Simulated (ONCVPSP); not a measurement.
## Logarithmic derivatives: Er, ONCV

```json
{
  "Element": "erbium (Er)",
  "Generator": "ONCVPSP 4.0.1",
  "Type": "optimised norm-conserving Vanderbilt (ONCV)",
  "Functional": "PBE",
  "Relativity": "scalar-relativistic",
  "Frozen core": "[Kr]",
  "Valence charge": "32",
  "Reference configuration": "4d10 4f12 5s2 5p6 (charge +2)",
  "Partial waves": "5s: rc 2.15 bohr, ncon 4, nbas 7, qcut 7.4 1/bohr, 2 projectors, debl 2.2 Ha; 5p: rc 1.40 bohr, ncon 5, nbas 9, qcut 6.3 1/bohr, 2 projectors, debl 3.6 Ha; 4d: rc 0.85 bohr, ncon 3, nbas 8, qcut 21.9 1/bohr, local; 4f: rc 0.85 bohr, ncon 4, nbas 9, qcut 19.9 1/bohr, 3 projectors, debl 3.3 Ha",
  "Local potential": "the d channel",
  "Core correction": "none"
}
```

In the s channel the program set the typed energies aside and used -2.437, 0.050 Ha.

The phase is arctan(r·R′/R) of the radial function R(r), unwrapped; energies in Ha, scanned from -8 to 5 Ha. A pole is an energy at which the radial function vanishes at the test radius. The pseudo phase is shifted by a multiple of π to meet the all-electron one at the reference energy, and phase errors are pseudo minus all-electron; the curves can meet again beyond the range given. Levels narrower than the energy grid can be missing from the lists of poles.

```
channel  radius (bohr)  reference energy (Ha)  poles, all-electron  poles, pseudo  unbroken range about the reference energy with phases within 0.05 rad  phase error 1 Ha above the reference energy (rad)
      s           2.18                  -2.44          -2.25, 3.10    -2.25, 3.05                                                              below 4.8                                             -0.000
      p           1.42                  -1.50                 1.97    -3.67, 1.97                                                             above -3.6                                             -0.000
      d           0.86                  -6.60                -4.06          -4.05                                                        the whole range                                             +0.000
      f           0.86                  -0.64                 2.35           2.35                                                        the whole range                                             -0.000
```

Note: ghosts flagged at negative energy: s at -566.9 eV, p at -100.1 eV; no localised positive-energy state flagged. A true bound ghost makes a file unfit for plane-wave use.

Phases in the d channel:

| E (Ha) | all-electron | pseudo |
| --- | --- | --- |
| -7.96 | -0.816 | -0.817 |
| -7.60 | -0.982 | -0.983 |
| -7.24 | -1.111 | -1.111 |
| -6.88 | -1.211 | -1.211 |
| -6.52 | -1.290 | -1.290 |
| -6.16 | -1.353 | -1.353 |
| -5.80 | -1.406 | -1.405 |
| -5.44 | -1.450 | -1.449 |
| -5.08 | -1.487 | -1.487 |
| -4.72 | -1.520 | -1.520 |
| -4.36 | -1.549 | -1.549 |
| -4.00 | -1.575 | -1.575 |
| -3.64 | -1.598 | -1.598 |
| -3.28 | -1.620 | -1.620 |
| -2.92 | -1.641 | -1.640 |
| -2.56 | -1.660 | -1.660 |
| -2.20 | -1.678 | -1.678 |
| -1.84 | -1.696 | -1.696 |
| -1.48 | -1.713 | -1.713 |
| -1.12 | -1.730 | -1.731 |
| -0.76 | -1.747 | -1.748 |
| -0.40 | -1.765 | -1.765 |
| -0.04 | -1.782 | -1.783 |
| 0.32 | -1.800 | -1.801 |
| 0.68 | -1.818 | -1.819 |
| 1.04 | -1.837 | -1.839 |
| 1.40 | -1.858 | -1.859 |
| 1.76 | -1.879 | -1.881 |
| 2.12 | -1.902 | -1.904 |
| 2.48 | -1.927 | -1.930 |
| 2.84 | -1.954 | -1.957 |
| 3.20 | -1.983 | -1.987 |
| 3.56 | -2.015 | -2.021 |
| 3.92 | -2.051 | -2.058 |
| 4.28 | -2.092 | -2.100 |
| 4.64 | -2.138 | -2.147 |
| 5.00 | -2.190 | -2.202 |

Time and hardware: the ONCVPSP run behind this took 12 s of wall time on one thread (processor not recorded).
